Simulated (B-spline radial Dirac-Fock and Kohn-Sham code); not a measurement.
**Kohn-Sham estimates against Dirac-Fock for the levels of Bk⁶⁷⁺**

System: the Bk⁶⁷⁺ ion, configuration [Ar] 3d10 4s2.

The density-functional columns are spherical, spin-unpolarised Dirac-Kohn-Sham results without Breit or QED terms: −ε is minus the orbital energy of the initial state and ΔSCF the difference of two total energies. The reference in the last column comes from relaxed Dirac-Fock hole states (ΔSCF) with Breit and QED corrections and a finite nucleus. All numbers are from a radial atomic solver, in eV; a selection of levels is shown. For the 1s level of heavy atoms much of the gap between ΔSCF and the reference is the Breit and QED part, -886.3 eV here; for other levels the error of the functional can be larger.

```csv
level,LDA −ε,LDA ΔSCF,Dirac-Fock
K,136044.1,136934.6,136044.5
L1,29434.9,29643.1,29656.4
L2,28648.7,28911.1,28781.1
L3,23630.6,23837.0,23817.7
M1,10548.7,10634.5,10690.4
M2,10196.3,10288.0,10303.6
M3,8970.2,9050.9,9079.3
M4,8431.6,8525.2,8514.1
M5,8185.4,8275.5,8272.2
N1,5254.1,5297.2,5270.7
```

For the outermost level NIST gives 5270 ± 40 eV (theoretical); the differences from it are LDA −ε -15.88, LDA ΔSCF +27.18, Dirac-Fock +0.68 eV.

Values without a named source are computed, but for edge energies of neutral atoms, which are taken from tables.
